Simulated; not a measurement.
Results of a calculation; reference values are marked as such.
How relativity changes the ionisation of neutral mendelevium ([Rn] 5f13 7s2) to Md+ ([Rn] 5f13 7s1). Spin-unpolarised spherical Kohn-Sham, PBE, point nucleus unless stated (finite: rms radius 5.8921 fm), a radial shooting solver on a logarithmic mesh with Libxc functionals. A level marked "c x" has the speed of light scaled by that factor and shares open shells by 2j + 1; other Dirac levels either fill j = l - 1/2 first or share by 2j + 1.

level	E(Md) (hartree)	E(Md+) (hartree)	IE (eV)	HOMO	<r> HOMO (bohr)
non-rel.	-32035.9468	-32035.7412	5.595	7s	4.593
scalar-rel.	-35654.0055	-35653.7553	6.809	7s	3.806
scalar-rel., finite nucleus	-35608.4112	-35608.1617	6.790	7s	3.815
Dirac, 2j+1 shares	-35858.0366	-35857.7854	6.835	7s1/2	3.802
Dirac, low j first	-35858.0702	-35857.8191	6.833	7s1/2	3.803
Dirac, 2j+1 shares, finite nucleus	-35811.1428	-35810.8923	6.817	7s1/2	3.811
Dirac, c x 2	-32773.4133	-32773.2009	5.780	7s1/2	4.442
Dirac, c x 100	-32036.2231	-32036.0175	5.595	7s1/2	4.593

NIST Atomic Spectra Database: 6.6 eV (semi-empirical). The relativistic part of the total energy of Md is -3775 hartree (Dirac, 2j+1 shares, finite nucleus), 12 % of the non-relativistic value. Spin polarisation and multiplet splitting of open shells are left out at every level.

Beside tabulated values, note that relativity, absent from the non-relativistic runs, is large for the heavy elements, and spin-unpolarised runs miss the spin-polarisation part of the exchange energy of open shells, and scalar-relativistic runs lack spin-orbit coupling.

Run times: 16 timed runs behind this took 0.19 to 0.31 s of wall time each (median 0.28 s), on one thread (processor not recorded).
